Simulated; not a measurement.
All-electron atom: Th2+ in [Rn] 5f1 6d1.

Calculated with a radial shooting solver on a logarithmic mesh with Libxc functionals: scalar-relativistic Kohn-Sham, r2SCAN, spin-unpolarised, spherical densities, finite nucleus; meta-GGA in the generalised Kohn-Sham scheme; Fermi nuclear charge, rms radius 5.7848 fm.

Energy parts (eV):
total: -719358.63
kinetic: 837636.58
electron-nucleus: -1812534.84
Hartree: 267885.22
exchange-correlation: -12345.58

Orbitals (lengths in bohr, moments of r in powers of bohr):
orbital	occ.	eigenvalue (eV)	<r^2>
1s	2	-110045.3	0.0002786
2s	2	-20449.47	0.004173
2p	6	-17122.42	0.003690
3s	2	-5145.841	0.02669
3p	6	-4213.303	0.02841
3d	10	-3372.490	0.02365
4s	2	-1308.411	0.1240
4p	6	-1002.343	0.1439
4d	10	-682.5289	0.1580
4f	14	-340.6736	0.1611
5s	2	-295.5857	0.5468
5p	6	-202.5928	0.6938
5d	10	-101.1549	0.9888
5f	1	-13.1457	3.417
6s	2	-56.8218	2.721
6p	6	-34.5578	4.038
6d	1	-13.3455	9.303

The highest occupied level is 5f at -13.146 eV. The electron density at the nucleus is 5.725e+06 e/bohr^3 (large components only). For comparison, the ionisation energy in NIST's Atomic Spectra Database is 18.32 eV (semi-empirical). In exact Kohn-Sham theory the highest level is minus the ionisation energy, but local and semilocal functionals leave it too shallow, through self-interaction and a potential that decays too fast; potentials with the right tail come closer. The density falls to 0.001 e/bohr^3 at r = 4.13 bohr.

Beside tabulated values, note that spin-unpolarised runs miss the spin-polarisation part of the exchange energy of open shells, and scalar-relativistic runs lack spin-orbit coupling.

The run behind this took 0.15 s (wall time) on one thread (processor not recorded).
